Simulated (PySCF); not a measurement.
**Vertical excitation energies**

Compound: C₂H₁₁N₃Si₃.
Structure used (PBE0-D3(BJ)/def2-SVP), in Å, numbered top down from 1:
```
atom  x, y, z in Å
C1     3.0275   -0.0303   -0.8881
C2     1.9967    0.2675   -0.0878
Si3    0.2271   -0.1245   -0.5316
N4    -0.6885    1.3612   -0.5917
Si5   -2.4119    1.4707   -0.4401
N6    -2.9307   -0.1392   -0.0311
Si7   -2.1669   -1.3083    1.0081
N8    -0.4679   -1.1466    0.7008
H9     2.8785   -0.5326   -1.8516
H10    4.0648    0.2079   -0.6257
H11    2.2081    0.7710    0.8662
H12    0.2464   -0.8085   -1.8628
H13   -0.1463    2.2189   -0.6357
H14   -2.7435    2.5158    0.5822
H15   -3.1426    1.8394   -1.6953
H16   -3.7663   -0.4629   -0.5081
H17   -2.4194   -1.1035    2.4714
H18   -2.7532   -2.6391    0.6459
H19    0.1860   -1.6235    1.3144
```

Computed with TDDFT wB97X-D/def2-SVPD, vertical, gas phase, core orbitals frozen in the response in PySCF.

```json
{"state": "S1", "E (eV)": "6.24", "λ (nm)": "198.7", "f": "0.0004", "|μ| (D)": "0.13", "symmetry": "–", "main configurations (H = HOMO, L = LUMO)": "H-1→L (49%), H-2→L (27%), H-4→L (16%)"}
{"state": "S2", "E (eV)": "6.40", "λ (nm)": "193.7", "f": "0.010", "|μ| (D)": "0.64", "symmetry": "A′", "main configurations (H = HOMO, L = LUMO)": "H→L (83%)"}
{"state": "S3", "E (eV)": "6.69", "λ (nm)": "185.2", "f": "0.014", "|μ| (D)": "0.75", "symmetry": "A′", "main configurations (H = HOMO, L = LUMO)": "H-1→L+1 (60%), H-2→L+1 (23%)"}
{"state": "S4", "E (eV)": "6.76", "λ (nm)": "183.3", "f": "0.0037", "|μ| (D)": "0.38", "symmetry": "A″", "main configurations (H = HOMO, L = LUMO)": "H→L+2 (40%), H-4→L (29%), H-1→L+4 (13%)"}
{"state": "S5", "E (eV)": "6.89", "λ (nm)": "179.9", "f": "0.0007", "|μ| (D)": "0.17", "symmetry": "–", "main configurations (H = HOMO, L = LUMO)": "H→L+1 (82%)"}
{"state": "S6", "E (eV)": "7.04", "λ (nm)": "176.2", "f": "0.0052", "|μ| (D)": "0.44", "symmetry": "A′", "main configurations (H = HOMO, L = LUMO)": "H-1→L+2 (44%), H→L+4 (24%), H→L (9%)"}
```

The lowest singlet lies at 6.24 eV (199 nm, vacuum ultraviolet) and is dark (f under 0.0005); its leading configuration is HOMO-1→LUMO (49%). The most intense listed level is S3 at 6.69 eV (185 nm, f = 0.014), 0.46 eV above S1. Löwdin shares by element: HOMO (one of a set within 0.03 eV) nitrogen 63% or more, silicon 13% or more (atoms not listed hold the other 24%); LUMO carbon 65%, silicon 8% or more, hydrogen 5% or more (atoms not listed hold the other 22%). The listed states span 0.80 eV, and the widest gap between neighbours is 0.29 eV (S2 to S3). Orbital energies (eV): HOMO-3 -10.03, HOMO-2 -9.63, HOMO-1 -9.12, HOMO -9.10, LUMO 1.22, LUMO+1 1.96, LUMO+2 2.18. The oscillator strengths of these states sum to 0.035; summed over the whole spectrum of an exact calculation they would give the number of electrons, 86 (Thomas–Reiche–Kuhn). Symmetry labels in Cs follow from the direction of the transition dipole and are given only for states with f of 0.002 or more. Only the lowest 6 singlets were computed, as vertical energies without vibronic structure.

Time: 88 s wall (with the writing of density and orbital grids); peak memory 1.3 GiB. Hardware: an AMD EPYC 7R43 with one thread, on a shared host.

One conformer stands for the species.
